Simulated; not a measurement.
A set of 12 reactions (ligand exchange), with CCSD(T)/CBS values in kJ/mol:

```
                                                                                     reaction      ΔE
                                   `[F][AlH][CH2]S` + `O[SiH3]` → `[F][AlH][O][SiH3]` + CH₃SH  -169.6
                                `O[SiH2]O[SiH2]S` + `N[SiH3]` → `[SiH3]N[SiH2]S` + `O[SiH2]O`    49.4
                                            `O[SiH2]O[SiH2]S` + NH₃ → `N[SiH2]S` + `O[SiH2]O`    67.3
                                      `C=CN(C)[SiH3]` + `COB(N)O` → `COB(N)O[SiH3]` + `C=CNC`   -32.6
    `O[SiH2][SiH2][SiH2]Cl` + `N[Si](Cl)(Cl)Cl` → `Cl[SiH2]N[Si](Cl)(Cl)Cl` + `O[SiH2][SiH3]`   -62.9
                                                        `BN(C)BC` + `O=CO` → `CBOC=O` + `BNC`   -15.5
                                   `O=C[NH][SnH2][OH]` + `CNC` → `C[N](C)[SnH2][OH]` + `NC=O`    36.7
`[CH3][Al]([SiH3])[O][SiH3]` + `[NH2][Sn][OH]` → `[NH2][Sn][O][SiH3]` + `[CH3][AlH][O][SiH3]`  -103.0
                       `C[CH2][AlH][O][SiH3]` + `NB(N)O` → `NB(N)O[SiH3]` + `C[CH2][AlH][OH]`    14.8
                     `F[CH]([SiH3])[GeH3]` + `BN[SiH3]` → `BN([SiH3])[SiH3]` + `F[CH2][GeH3]`   -52.8
                                                       `BC[SiH2]S` + HCl → `S[SiH2]Cl` + `BC`   -80.8
                                           `C=[CH][AlH2]` + `C=CCO` → `C=CC[O][AlH2]` + `C=C`  -129.9
```

Calculated with an electronic-structure code (gas phase, PBE0-D4/def2-TZVP geometries, no zero-point term in ΔE). CCSD(T)/CBS is the MP2 limit (def2-TZVPP, def2-QZVPP) plus CCSD(T) − MP2 in def2-TZVPP, frozen cores. This one scheme is used for every species. DFT in def2-TZVPP. B3LYP here is the variant with VWN-RPA as its local correlation; programs differ in this. def2 core potentials past Kr. For Ge, Sn outer-core shells are correlated without core-valence functions, which leaves a few kJ/mol of doubt a bond. Scalar relativity is left out up to krypton. One conformer a species, not always the lowest.

Q: Give the mean, mean absolute and largest difference (level minus CCSD(T)/CBS, kJ/mol) for: PBE-D4, B3LYP-D4, ωB97X-V, ωB97M-V, B2PLYP, PBE, PBE0, B3LYP, CCSD/def2-TZVPP, CCSD(T)/def2-TZVPP, HF/def2-QZVPP, SCS-MP2/def2-QZVPP, MP2/CBS(def2), CCSD/CBS(def2). (Estimate.)

A: the program gave:
| level | mean | mean absolute | largest |
| --- | --- | --- | --- |
| PBE-D4 | 5.8 | 8.6 | 27.8 |
| B3LYP-D4 | -1.2 | 2.5 | -5.6 |
| ωB97X-V | 0.1 | 1.8 | -3.1 |
| ωB97M-V | -0.4 | 1.9 | -3.5 |
| B2PLYP | -2.6 | 3.0 | -6.1 |
| PBE | 5.1 | 9.6 | 29.6 |
| PBE0 | 3.4 | 6.7 | 19.6 |
| B3LYP | -2.2 | 5.0 | -11.1 |
| CCSD/def2-TZVPP | -1.2 | 2.1 | -5.1 |
| CCSD(T)/def2-TZVPP | 0.1 | 1.2 | 4.1 |
| HF/def2-QZVPP | -9.1 | 12.9 | -28.3 |
| SCS-MP2/def2-QZVPP | -3.6 | 4.0 | -13.6 |
| MP2/CBS(def2) | -1.9 | 3.3 | -9.3 |
| CCSD/CBS(def2) | -1.3 | 1.7 | -3.2 |

The largest T1 diagnostic in the set is 0.017, for `[NH2][Sn][OH]` (customary mark 0.02).

CCSD(T)/CBS is a level of theory with its own doubt, and the functionals carry their triple-zeta basis error, so these figures describe this set and don't rank the functionals.

Wall-clock times of runs on species here (2 to 14 atoms): PBE-D4/def2-TZVPP single point (46 runs), 0.25 to 8 s each on 2 to 4 threads, plus one NVIDIA H100 GPU for 3 of the runs; B3LYP-D4/def2-TZVPP single point (46 runs), 0.25 to 12 s each on 2 to 4 threads, plus one NVIDIA H100 GPU for 3 of the runs; wB97X-V/def2-TZVPP single point (46 runs), 0.6 to 14 s each on 2 to 4 threads, plus one NVIDIA H100 GPU for 3 of the runs; CCSD(T)/def2-QZVPP single point (8 runs), 0.95 s to 8 min each on 2 to 4 threads, plus one NVIDIA H100 GPU for 3 of the runs; PBE0-D4/def2-TZVP relaxation (46 runs), 0.65 s to 3.7 min each on 2 to 4 threads, plus one NVIDIA H100 GPU for 3 of the runs; PBE0-D4/def2-TZVP vibrational analysis (37 runs), 1.5 s to 5.7 min each on 2 to 4 threads. They ran on various AMD EPYC, Arm Neoverse and Intel Xeon processors (where recorded). Some hosts and some GPUs were shared, so the times are rough. The program was a development build.
